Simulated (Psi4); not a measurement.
C2HO (SMILES [CH-]=C=O), charge -1, singlet, geometry from GFN2-xTB (a gas-phase anion, which may not be bound at this level).

Psi4 was given this input:
```
memory 2 GB

molecule mol {
-1 1
  C     0.017882   -0.126888   -1.227557
  C     0.012039   -0.079027   -0.004614
  H     0.100932   -0.678824   -2.129085
  O    -0.035057    0.239289    1.190263
}

set basis def2-svp
set reference rks

energy('r2scan')
print_variables()
```

Question: What total energy does R2SCAN/def2-SVP in Psi4 1.11 give?

Answer: -151.7877 Eh

Question: Give the number of basis functions at the level R2SCAN/def2-SVP.

Answer: 47

Question: Predict the nuclear repulsion energy from R2SCAN/def2-SVP.

Answer: 52.1364 Eh

A gas-phase anion may not be bound at this level; its values then depend on the basis.
